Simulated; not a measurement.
Saddle point of CH9AlAsN, singlet (CH₆AlN ([CH3][NH][AlH2]) + AsH₃ → AlAsH₄ ([AlH2][AsH2]) + CH₅N ([CH3][NH2]) (still joined by a long Al–N bond); bonds formed: N2–H6; dative contacts that become bonds: Al1–As7; bonds broken: H6–As7; bonds weakened to dative contacts: Al1–N2), PBE0-D4/def2-TZVP structure:

```xyz
13
angstrom
Al -0.3472 0.4225 1.4318
N 0.6209 -0.6973 0.2559
C -0.0345 -1.7650 -0.4861
H -1.8745 0.0260 1.6045
H 0.5796 1.0620 2.5514
H 0.6385 0.5506 -0.6937
As -0.1473 2.0298 -0.6097
H 1.5478 -0.9749 0.5552
H -0.9448 -1.3761 -0.9537
H -0.3353 -2.6100 0.1431
H 0.6046 -2.1480 -1.2872
H 0.7953 3.1886 -0.7704
H -1.1026 2.2920 -1.7411
```

Energies are electronic, without zero-point energy. Barriers and step energies count from the start structure reached by relaxing down the imaginary mode; all methods use the PBE0-D4 structures, on which another method's saddle can fall below an end. Basis: def2-TZVPP, with def2-QZVPP for the basis limit; cores frozen in the correlated methods. Filled d shells of the heavier atoms are correlated. The def2 sets are not built for correlating such inner shells, so the correlated values are less sure here. B3LYP uses VWN-RPA correlation. Extrapolation: Hartree–Fock as exp(−7.88 √X), correlation as X^−2.97.

```json
{"method": "SPW92", "barrier (kJ/mol)": "49.6", "step energy (kJ/mol)": "-78.0"}
{"method": "PBE-D4", "barrier (kJ/mol)": "?", "step energy (kJ/mol)": "-71.3"}
{"method": "BLYP-D4", "barrier (kJ/mol)": "81.2", "step energy (kJ/mol)": "-60.6"}
{"method": "r2SCAN-D4", "barrier (kJ/mol)": "76.2", "step energy (kJ/mol)": "-74.1"}
{"method": "B97M-V", "barrier (kJ/mol)": "93.1", "step energy (kJ/mol)": "-63.9"}
{"method": "PBE0-D4", "barrier (kJ/mol)": "?", "step energy (kJ/mol)": "-77.3"}
{"method": "B3LYP-D4", "barrier (kJ/mol)": "89.1", "step energy (kJ/mol)": "-66.3"}
{"method": "r2SCAN0-D4", "barrier (kJ/mol)": "84.1", "step energy (kJ/mol)": "-78.5"}
{"method": "BHLYP-D4", "barrier (kJ/mol)": "103.1", "step energy (kJ/mol)": "-71.2"}
{"method": "CAM-B3LYP-D4", "barrier (kJ/mol)": "94.6", "step energy (kJ/mol)": "-66.9"}
{"method": "wB97X-V", "barrier (kJ/mol)": "95.5", "step energy (kJ/mol)": "-71.3"}
{"method": "wB97M-V", "barrier (kJ/mol)": "94.5", "step energy (kJ/mol)": "-72.6"}
{"method": "B2PLYP", "barrier (kJ/mol)": "?", "step energy (kJ/mol)": "-67.9"}
{"method": "PBE-QIDH", "barrier (kJ/mol)": "86.9", "step energy (kJ/mol)": "-78.5"}
{"method": "RPA on PBE", "barrier (kJ/mol)": "93.3", "step energy (kJ/mol)": "-69.7"}
{"method": "HF", "barrier (kJ/mol)": "137.5", "step energy (kJ/mol)": "-68.9"}
{"method": "MP2", "barrier (kJ/mol)": "85.9", "step energy (kJ/mol)": "-73.8"}
{"method": "CCSD", "barrier (kJ/mol)": "100.8", "step energy (kJ/mol)": "-73.3"}
{"method": "CCSD(T)", "barrier (kJ/mol)": "92.4", "step energy (kJ/mol)": "-73.9"}
```

Question: Fill in the withheld barriers. (Judge from chemistry; the value comes from the calculation.)

Answer: Computed: PBE0-D4 79.5; PBE-D4 68.8; B2PLYP 91.9 kJ/mol. Each is the energy of the saddle less that of the start structure, by the same method.

For comparison, the barrier by CCSD(T) at an estimated basis limit (MP2 extrapolated from triple and quadruple zeta, plus CCSD(T) − MP2 in triple zeta) is 89.5 kJ/mol.

T1 diagnostic: at most 0.012.

Labels in which every atom is bracketed show which atoms are joined, not bond orders.

For scale, one of the runs: CCSD(T)/def2-TZVPP, 278 basis functions, launched by `dft run in.yaml --threads 8 --pin off --events-out ev --progress --plain --max-ram 19148MiB`. Hardware: 8 CPU threads of a Oxide Virtual Turin-like, shared host. Wall time 2.3 min; peak host memory 7.7 GiB.
